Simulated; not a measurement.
All-electron atom: At V in [Hg] 6p1.

All-electron calculation, Dirac Kohn-Sham, PBE, spin-unpolarised, spherical densities, finite nucleus; open shells fill j = l - 1/2 first; Fermi nuclear charge, rms radius 5.5391 fm. Program: a radial shooting solver on a logarithmic mesh with Libxc functionals.

Energy parts (Ry):
part                        energy
total                  -45832.3111
kinetic                 54034.8569
electron-nucleus      -116301.5125
Hartree                 17262.9459
exchange-correlation     -828.6013

Orbitals (lengths in bohr, moments of r in powers of bohr; <r^-3> diverges for s and p1/2; r(max) is where P^2 peaks):
| orbital | occ. | eigenvalue (Ry) | <r^2> | r(max) | <r^-3> | <r> |
|---|---|---|---|---|---|---|
| 1s1/2 | 2 | -7034.822 | 0.0003254 | 0.009301 | - | 0.01529 |
| 2s1/2 | 2 | -1276.765 | 0.004856 | 0.05456 | - | 0.06359 |
| 2p1/2 | 2 | -1228.604 | 0.003395 | 0.03964 | - | 0.05196 |
| 2p3/2 | 4 | -1037.527 | 0.004571 | 0.04771 | 26570 | 0.06126 |
| 3s1/2 | 2 | -313.8022 | 0.03142 | 0.1536 | - | 0.1653 |
| 3p1/2 | 2 | -291.8336 | 0.02844 | 0.1428 | - | 0.1559 |
| 3p3/2 | 4 | -248.7600 | 0.03470 | 0.1590 | 6370 | 0.1728 |
| 3d3/2 | 4 | -212.7536 | 0.02633 | 0.1231 | 1123 | 0.1498 |
| 3d5/2 | 6 | -203.6947 | 0.02801 | 0.1275 | 901.5 | 0.1548 |
| 4s1/2 | 2 | -76.24884 | 0.1490 | 0.3440 | - | 0.3632 |
| 4p1/2 | 2 | -66.57978 | 0.1503 | 0.3409 | - | 0.3632 |
| 4p3/2 | 4 | -55.82258 | 0.1802 | 0.3733 | 1601 | 0.3982 |
| 4d3/2 | 4 | -40.09120 | 0.1846 | 0.3632 | 259.0 | 0.4000 |
| 4d5/2 | 6 | -38.08468 | 0.1947 | 0.3728 | 202.8 | 0.4110 |
| 4f5/2 | 6 | -17.58701 | 0.2043 | 0.3254 | 46.55 | 0.4148 |
| 4f7/2 | 8 | -17.10947 | 0.2100 | 0.3298 | 43.95 | 0.4207 |
| 5s1/2 | 2 | -16.70589 | 0.6972 | 0.7372 | - | 0.7892 |
| 5p1/2 | 2 | -13.24604 | 0.7828 | 0.7674 | - | 0.8342 |
| 5p3/2 | 4 | -11.05102 | 0.9498 | 0.8418 | 323.3 | 0.9190 |
| 5d3/2 | 4 | -6.10522 | 1.358 | 0.9484 | 38.64 | 1.090 |
| 5d5/2 | 6 | -5.81211 | 1.444 | 0.9758 | 29.72 | 1.124 |
| 6s1/2 | 2 | -4.21817 | 3.671 | 1.663 | - | 1.815 |
| 6p1/2 | 1 | -3.31795 | 4.652 | 1.848 | - | 2.041 |
| 6p3/2 | 0 | -2.97737 | 5.570 | 2.033 | 50.60 | 2.236 |

The highest occupied level is 6p1/2 at -45.143 eV. The electron density at the nucleus is 3.504e+06 e/bohr^3. The density falls to 0.001 e/bohr^3 at r = 3.41 bohr. Summed over all electrons, <r^2> = 39.55 bohr^2, which gives a Langevin (diamagnetic) susceptibility term of -31.3 x 10^-6 cm^3/mol. For comparison, the ionisation energy in NIST's Atomic Spectra Database is 50.390 eV (semi-empirical). In exact Kohn-Sham theory the highest level is minus the ionisation energy, but local and semilocal functionals leave it too shallow, through self-interaction and a potential that decays too fast; potentials with the right tail come closer.

Beside tabulated values, note that spin-unpolarised runs miss the spin-polarisation part of the exchange energy of open shells.

Timing: the run behind this took 0.16 s on one thread (processor not recorded).
